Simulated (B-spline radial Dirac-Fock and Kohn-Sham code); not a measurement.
## Relativistic shifts of the levels of Cf⁶⁶⁺

System: Cf⁶⁶⁺ in the configuration [Ar] 3d10 4s2 4p2.

Both columns are ΔSCF binding energies of the configuration average from a radial B-spline solver: non-relativistic Hartree-Fock with a point nucleus, and Dirac-Fock with a finite nucleus and the Coulomb interaction alone, averaged over the two j levels with weights 2j+1.

```
shell  Hartree-Fock (eV)  Dirac-Fock (eV)  shift (eV)  shift (%)
   1s           119402.5         140190.9   +20788.41     +17.41
   2s            24519.1          30409.7    +5890.68     +24.02
   2p            23888.7          25991.4    +2102.67      +8.80
   3s             9181.9          10828.4    +1646.55     +17.93
   3p             8882.5           9564.7     +682.18      +7.68
   3d             8349.0           8391.5      +42.49      +0.51
   4s             4669.2           5280.9     +611.68     +13.10
   4p             4543.1           4815.8     +272.68      +6.00
```

Relativity binds 1s, 2s, 2p, 3s, 3p, 3d, 4s, 4p more strongly, among those listed most of all 2s in relative terms.

Values without a named source are computed, but for edge energies of neutral atoms, which are taken from tables.
